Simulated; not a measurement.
No XXIV, configuration [Xe] 4f14 5d10 6s1. Method: Dirac Kohn-Sham, relativistic LDA (MacDonald-Vosko exchange, VWN5 correlation), spin-unpolarised, spherical densities, finite nucleus; Fermi nuclear charge, rms radius 5.9 fm (estimated from 0.836 A^(1/3) + 0.57 fm); computed with a radial shooting solver on a logarithmic mesh with Libxc functionals.

X-ray form factor f0, the Fourier transform of the density (f0(0) = 79):

| sin(theta)/lambda (1/angstrom) | f0 (electrons) |
|---|---|
| 0.05 | 78.771 |
| 0.1 | 78.093 |
| 0.15 | 76.989 |
| 0.2 | 75.499 |
| 0.25 | 73.671 |
| 0.3 | 71.564 |
| 0.4 | 66.763 |
| 0.5 | 61.585 |
| 0.6 | 56.446 |
| 0.8 | 47.306 |
| 1 | 40.205 |
| 1.25 | 33.642 |
| 1.5 | 28.598 |
| 2 | 21.028 |

Run time: the calculation behind this needed 0.14 s of wall time on one thread (processor not recorded).
